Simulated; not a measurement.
Reactions of `C[Se][GeH2][OH]`.

Isolated molecules relaxed with PBE0-D4/def2-TZVP; ΔE leaves out vibrations. CCSD(T)/CBS is the MP2 limit (def2-TZVPP, def2-QZVPP) plus CCSD(T) − MP2 in def2-TZVPP, frozen cores. This one scheme is used for every species. DFT in def2-TZVPP. For As, Br, Ge, Se outer-core shells are correlated without core-valence functions, which leaves a few kJ/mol of doubt a bond. Scalar relativity is left out up to krypton. One conformer a species, not always the lowest.

```
                                                         reaction  PBE0-D4 (kJ/mol)  ωB97X-V (kJ/mol)  CCSD(T)/CBS(def2) (kJ/mol)
               `C[Se][GeH2][OH]` + CH₄ → `[CH3][GeH2][Se]C` + H₂O                45                51                          42
          `C[Se][GeH2][OH]` + `OCO` → `C[Se]C(O)O` + `[OH][GeH3]`               108               103                         106
                     `C[Se][GeH2][OH]` + H₂ → `C[Se][GeH3]` + H₂O                 8                15                          11
                       `C[Se][GeH2][OH]` → `[OH][GeH]` + `C[SeH]`               178               174                         169
                 `C[Se][GeH2][OH]` + H₂ → `C[SeH]` + `[OH][GeH3]`                53                47                          53
        `C[Se][GeH2][OH]` + arsine → `C[Se][AsH2]` + `[OH][GeH3]`                36                37                          38
`C[Se][GeH2][OH]` + `[F][GeH3]` → `C[Se][GeH2][F]` + `[OH][GeH3]`                 5                 4                           4
     `C[Se][GeH2][OH]` + `CB(O)S` → `CSB(C)O` + `[OH][GeH2][SeH]`                 4                 4                           6
            `C[Se][GeH2][OH]` + HBr → `[OH][GeH2][Br]` + `C[SeH]`               -21               -26                         -20
                `C[Se][GeH2][OH]` + PH₃ → `C[Se]P` + `[OH][GeH3]`                49                50                          51
```

Largest T1 diagnostic: 0.016, for `[OH][GeH]`.

Wall times of runs on species here (2 to 12 atoms): PBE0-D4/def2-TZVPP single point (22 runs), 0.05 to 8.5 s each on 2 to 4 threads; wB97X-V/def2-TZVPP single point (22 runs), 0.15 to 19 s each on 2 to 4 threads; CCSD(T)/def2-TZVPP single point (22 runs), 0.1 s to 6 min each on 2 to 4 threads, plus one NVIDIA H100 GPU for one of the runs; PBE0-D4/def2-TZVP vibrational analysis (20 runs), 0.15 s to 7.1 min each on 2 to 4 threads. They ran on various AMD EPYC, Arm Neoverse and Intel Xeon processors (where recorded). Some hosts and some GPUs were shared, so the times are rough. The program was a development build.
